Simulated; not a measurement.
Reaction (formal exchange of groups at the Sn–C bond): `B[CH2][SnH2][Cl]` + `C#CC#C` → `C#[C][SnH2][Cl]` + `BCC#C`

Computed with an electronic-structure code on PBE0-D4/def2-TZVP structures; ΔE is electronic, products minus reactants. CCSD(T)/CBS is the MP2 limit (def2-TZVPP, def2-QZVPP) plus CCSD(T) − MP2 in def2-TZVPP, frozen cores. This one scheme is used for every species. Functionals use def2-TZVPP. B3LYP here is the variant with VWN-RPA as its local correlation; programs differ in this. def2 core potentials past Kr. For Sn outer-core shells are correlated without core-valence functions, which leaves a few kJ/mol of doubt a bond. One conformer a species, not always the lowest.

```csv
level,ΔE (kcal/mol),difference from CCSD(T)/CBS
r2SCAN-D4,11.4,4.4
PBE0-D4,9.7,2.7
B3LYP-D4,9.7,2.7
ωB97X-V,4.3,-2.7
ωB97M-V,5.5,-1.5
B2PLYP,8.0,1.0
PBE,12.4,5.4
r2SCAN,11.3,4.3
B3LYP,9.0,2.0
SCS-MP2/def2-TZVPP,5.6,-1.4
CCSD(T)/def2-TZVPP,5.9,-1.1
HF/def2-QZVPP,-1.1,-8.1
MP2/def2-QZVPP,8.6,1.6
SCS-MP2/def2-QZVPP,6.1,-0.9
MP2/CBS(def2),9.1,2.1
CCSD/CBS(def2),5.3,-1.7
CCSD(T)/CBS,7.0,0
```

Largest T1 diagnostic among the species: 0.014.

In def2-TZVPP, CCSD(T) changes the Hartree–Fock value by +7.0 kcal/mol (the triples alone add +1.6 kcal/mol) and MP2 changes it by +9.1 kcal/mol. From PBE to PBE0 (25 % exact exchange), in def2-TZVPP and without D4, ΔE moves by −3.1 kcal/mol.

CCSD(T)/CBS has its own doubt, a few kJ/mol and more with outer-core shells, so smaller differences from it don't rank the levels.

Wall times of runs on species here (6 to 10 atoms): PBE0-D4/def2-TZVPP single point (4 runs), 0.85 to 8.5 s each on 2 to 4 threads; CCSD(T)/def2-QZVPP single point (2 runs), 13 s to 1.9 min each on 2 to 4 threads, plus one NVIDIA H100 GPU for one of the runs. They ran on Arm Neoverse V1 or Intel Xeon Platinum 8581C (where recorded). Some hosts and some GPUs were shared with other jobs. The program was a development build.
